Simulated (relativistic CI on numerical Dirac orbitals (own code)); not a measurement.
## Sensitivity of the levels of Bh XC to α and to the nuclear radius

Method of calculation: Dirac-Coulomb-Breit CI, separate exchange-only KLI orbitals for each configuration, derivatives by finite differences, unscaled Slater integrals, QED left out (own radial code, finite nucleus).

CI space (outside the closed core [Ne]): 3s²3p⁶, 3s²3p⁵3d, 3s²3p⁴3d², 3s3p⁶3d, 3p⁶3d², 3s3p⁵3d², 3s²3p⁴3d4s, 3s²3p⁵4s. Levels of other configurations are missing.

With x = (α/α₀)² − 1 an excitation energy changes as ω = ω₀ + qx; K = 2q/ω₀ is the relative enhancement. Terms are leading LS components, so labels can repeat. The field-shift factor is F = δν/δ⟨r²⟩ for the transition from the lowest level.

Lowest level 3s²3p⁶ ¹S0.

| Level | ω₀ (cm⁻¹) | q (cm⁻¹) | K | F (GHz/fm²) |
| --- | --- | --- | --- | --- |
| 3s²3p⁵3d ³P°0 | 3228390 | 376200 | 0.233 | 451 |
| 3s²3p⁵3d ³P°1 | 3392796 | 380600 | 0.224 | 466 |
| 3s²3p⁵3d ³F°3 | 3404894 | 341900 | 0.201 | 474 |
| 3s²3p⁵3d ³D°2 | 3468423 | 365700 | 0.211 | 467 |
| 3s²3p⁴3d² ⁵D0 | 6576828 | 788100 | 0.24 | 1020 |
| 3s²3p⁴3d² ⁵D1 | 6701732 | 791500 | 0.236 | 1010 |
| 3s²3p⁴3d² ³F3 | 6705918 | 757600 | 0.226 | 1030 |
| 3s²3p⁴3d² ³F2 | 6751666 | 783000 | 0.232 | 1000 |
| 3s²3p⁴3d² ³G4 | 6758117 | 734700 | 0.217 | 1030 |
| 3s²3p⁵3d ³F°4 | 6769205 | 3.963e+06 | 1.17 | 1160 |
| 3s²3p⁵3d ¹D°2 | 6844549 | 3.99e+06 | 1.17 | 1120 |
| 3s²3p⁴3d² ³F2 | 6936796 | 797400 | 0.23 | 993 |
| 3s²3p⁵3d ³D°3 | 6984762 | 3.993e+06 | 1.14 | 1140 |

At this charge energies of transitions that change n are usually good to better than 1 %, and those within a shell (Δn = 0) to a few per cent.
